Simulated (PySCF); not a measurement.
Compound: CH4ClNSi.
InChI=1S/CH4ClNSi/c1-3-4-2/h1,4H2

Theory: MP2 and CCSD/aug-cc-pVDZ in PySCF, restricted Hartree–Fock reference, frozen core, non-relativistic, gas phase, PBE0-D3(BJ)/def2-SVP geometry.

E(HF) = -843.13802 Eh.

Problem. How large is the problem?

Solution. 136 basis functions and 48 electrons; 12 orbitals frozen, which leaves o = 12 correlated occupied and v = 112 virtual orbitals. That is o·v = 1344 singles and o·v(o·v + 1)/2 = 903840 distinct closed-shell doubles amplitudes before symmetry; the costliest CCSD step grows as o²v⁴ = 2.3 × 10^10.

Problem. What are the MP2 and CCSD correlation energies?

Solution. MP2 -0.5534 Eh and CCSD -0.5969 Eh, which gives totals of -843.69137 and -843.73494 Eh. That is 0.677 eV for each correlated electron at CCSD (1567 kJ/mol in all, 0.071 % of the total energy); MP2 gives 92.7 % of the CCSD value.

Problem. What is the T1 diagnostic?

Solution. 0.0123, below the customary warning level of 0.02. It is the norm of the spatial-orbital singles amplitudes over the root of the number of correlated electrons, so the norm is 0.060.

Problem. How does correlation change the dipole moment?

Solution. HF gives 2.94 D and CCSD (unrelaxed density) 2.49 D, a change of -0.45 D.

Connected triples and the basis-set limit are missing.

The job also held the EOM ionisation roots. Time: 2.1 min of wall time; peak memory 1.9 GiB. Hardware: one thread of an Arm Neoverse V1, shared host with 32 logical CPUs at a one-minute load of 24.

Shape of the structure used: `[CH2:1]=[N:2][SiH2:3][Cl:4]`: C1–N2–Si3–Cl4 -115°.

One conformer stands for the species.
